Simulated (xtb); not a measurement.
BeCl$_{2}$, triplet, at a GFN2-xTB geometry (such geometries of metal compounds can be far from the true shape) (a higher spin typed on purpose: for a closed-shell molecule this is an excited state); GFN2-xTB (xtb).

This input is right and runs as meant.

Input for xtb:
```
$ xtb mol.xyz --gfn 2 --chrg 0 --uhf 2 --json

# file mol.xyz
3

Be     0.85852233    -0.70764012     0.71422992
Cl     0.82809637     0.31174954    -0.97443787
Cl    -1.03010162    -0.14524598     0.80638377
```

It converges to -9.72994 Eh.

Edit:
```diff
-$ xtb mol.xyz --gfn 2 --chrg 0 --uhf 2 --json
+$ xtb mol.xyz --gfn 3 --chrg 0 --uhf 2 --json
```

Q: What does the program do after this edit?

A: --gfn 3 names no method. The program accepts it and gives the same energy as the correct input, -9.72994 Eh, so here the slip does no harm.

Edit:
```diff
-$ xtb mol.xyz --gfn 2 --chrg 0 --uhf 2 --json
+$ xtb mol.xyz --gfn 2 --chrg 0 --uhf 2 --solvent --json
```

Q: Predict the outcome of the edited job.

A: An option is misspelt. The program ignores the option; the run is otherwise unchanged.

Edit:
```diff
 # file mol.xyz
-3
+4
+Cl   -1.03010162   -0.14524598    0.80638377
```

Q: Predict the outcome of the edited job.

A: The line of atom 3 was pasted twice. The program stops before any SCF cycle: `-1- Found *very* short distance of  0.000E+00 for Cl3-Cl4`.

Edit:
```diff
-$ xtb mol.xyz --gfn 2 --chrg 0 --uhf 2 --json
+$ xtb mol.xyz --gfn 2 --uhf 2 --json
+# file .CHRG
+1
+
```

Q: Predict the outcome of the edited job.

A: A .CHRG file left from another job sets the charge, as no --chrg was typed. The run ends without an error, but with the wrong result: -9.26858 Eh against -9.72994 Eh for the correct input (289.5 kcal/mol). Signs: gap 1.56 eV in place of 3.06 eV; gradient norm 0.052 Eh/bohr in place of 0.000 Eh/bohr.
